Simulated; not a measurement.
A set of 12 reactions (redistribution), with CCSD(T)/CBS values in kJ/mol:

```
                                                                                                                     reaction      ΔE
                                                              `BOB[SiH2][AlH2]` + `CS[SiH3]` → `BOB` + `[AlH2][SiH2]CS[SiH3]`   -43.5
                                          `BN1B[SiH2]1` + `[CH3][GeH]([CH3])[CH3]` → `[BH2][GeH]([CH3])[CH3]` + `CN1B[SiH2]1`   156.8
                                                   `C[SiH]([SiH3])[SbH2]` + `O[AsH2]` → `C[SiH]([SiH3])[AsH2]` + `[OH][SbH2]`   -22.9
                                        `O[Si]1(Cl)CO1` + `[F][In]([F])[O][SiH3]` → `O[Si]1(O[SiH3])CO1` + `[F][In]([F])[Cl]`   -99.4
                                                      `[CH3][Mg][Cl]` + `[Cl][GaH][Cl]` → `[CH3][MgH]` + `[Cl][Ga]([Cl])[Cl]`   110.2
                                `O[SiH](O)[SiH](Cl)Cl` + `O[SiH2]N[SiH](O)Cl` → `O[SiH](Cl)[SiH](Cl)Cl` + `O[SiH2]N[SiH](O)O`   -10.8
                                              `CO[Si](F)(Cl)[SeH]` + `[NH2][GeH2][OH]` → `CO[Si](N)(F)Cl` + `[OH][GeH2][SeH]`   -70.5
                                                                  `B[SiH]1CO1` + `C[Se][AsH2]` → `[AsH2][SiH]1CO1` + `B[Se]C`  -117.3
`[NH2][Sn][Cl]` + `CC1=CC(C)=[O+][Ti-]([OH])([OH])([OH])[O]1` → `CC1=CC(C)=[O+][Sn-]([Cl])[O]1` + `[NH2][Ti]([OH])([OH])[OH]`   -10.6
                                               `B[SiH2]C(O)F` + `[F][GeH2][SiH2]Cl` → `B[SiH2][SiH2]Cl` + `O[CH](F)[GeH2][F]`    12.3
                                                                   `FB1B[SiH2]1` + `C[SiH](N)N` → `NB1[SiH2]B1F` + `C[SiH2]N`    34.3
                                                          `O=[C](S)[SbH2]` + `N[SiH2][TeH]` → `N[SiH2][SbH2]` + `O=C(S)[TeH]`    35.1
```

Program: an electronic-structure code. Geometries: PBE0-D4/def2-TZVP. ΔE: electronic, gas phase. CCSD(T)/CBS is the MP2 limit (def2-TZVPP, def2-QZVPP) plus CCSD(T) − MP2 in def2-TZVPP, frozen cores. This one scheme is used for every species. DFT in def2-TZVPP. B3LYP here is the variant with VWN-RPA as its local correlation; programs differ in this. def2 core potentials past Kr. For As, Ga, Ge, In, Mg, Sb, Se, Sn, Te, Ti outer-core shells are correlated without core-valence functions, which leaves a few kJ/mol of doubt a bond. Scalar relativity is left out up to krypton. One conformer a species, not always the lowest. Close contacts that the SMILES don't draw, and that count in the energies: S···Al 2.52 Å in `[AlH2][SiH2]CS[SiH3]`; Cl···B 2.28 Å in `B[SiH2][SiH2]Cl`.

Problem. Give the mean, mean absolute and largest difference (level minus CCSD(T)/CBS, kJ/mol) for: PBE-D4, PBE0-D4, B3LYP-D4, B2PLYP, r2SCAN, PBE0, HF/def2-TZVPP, SCS-MP2/def2-TZVPP, CCSD/def2-TZVPP, CCSD(T)/def2-TZVPP, HF/def2-QZVPP, SCS-MP2/def2-QZVPP, HF/CBS(def2), CCSD/CBS(def2). (Best estimate.)

Solution. Computed: 
```
             level  mean  mean absolute  largest
            PBE-D4  -2.1            8.4     20.9
           PBE0-D4  -2.6            5.9    -14.1
          B3LYP-D4  -0.1            5.8     14.4
            B2PLYP   1.2            4.3     14.0
            r2SCAN  -0.3            4.6     16.6
              PBE0  -1.4            6.2     18.5
     HF/def2-TZVPP   4.7           13.4     44.2
SCS-MP2/def2-TZVPP   0.2            2.6     -7.2
   CCSD/def2-TZVPP   0.4            4.1     -7.3
CCSD(T)/def2-TZVPP  -0.4            2.8     -9.6
     HF/def2-QZVPP   5.0           13.0     45.3
SCS-MP2/def2-QZVPP   0.6            2.6     -6.2
      HF/CBS(def2)   5.1           13.1     45.5
    CCSD/CBS(def2)   0.7            2.5      8.1
```

The largest T1 diagnostic in the set is 0.024, for `[NH2][Ti]([OH])([OH])[OH]` (customary mark 0.02).

CCSD(T)/CBS is a level of theory with its own doubt, and the functionals carry their triple-zeta basis error, so these figures describe this set and don't rank the functionals.

Wall times of runs on species here (4 to 21 atoms): PBE-D4/def2-TZVPP single point (48 runs), 0.55 to 14 s each on 2 to 5 threads, plus one NVIDIA H100 GPU for 8 of the runs; PBE0-D4/def2-TZVPP single point (48 runs), 0.55 to 8.5 s each on 2 to 5 threads, plus one NVIDIA H100 GPU for 8 of the runs; MP2/def2-QZVPP single point (44 runs), 3.1 to 54 s each on 2 to 5 threads, plus one NVIDIA H100 GPU for 8 of the runs; PBE0-D4/def2-TZVP relaxation (48 runs), 2.3 s to 2.9 min each on 2 to 5 threads, plus one NVIDIA H100 GPU for 8 of the runs; CCSD(T)/def2-TZVPP single point (48 runs), 2.9 s to 20 min each on 2 to 5 threads, plus one NVIDIA H100 GPU for 9 of the runs; PBE0-D4/def2-TZVP vibrational analysis (35 runs), 11 s to 5.2 min each on 2 to 4 threads. They ran on various AMD EPYC, Arm Neoverse and Intel Xeon processors (where recorded). Some hosts and some GPUs were shared, and the program was a development build.
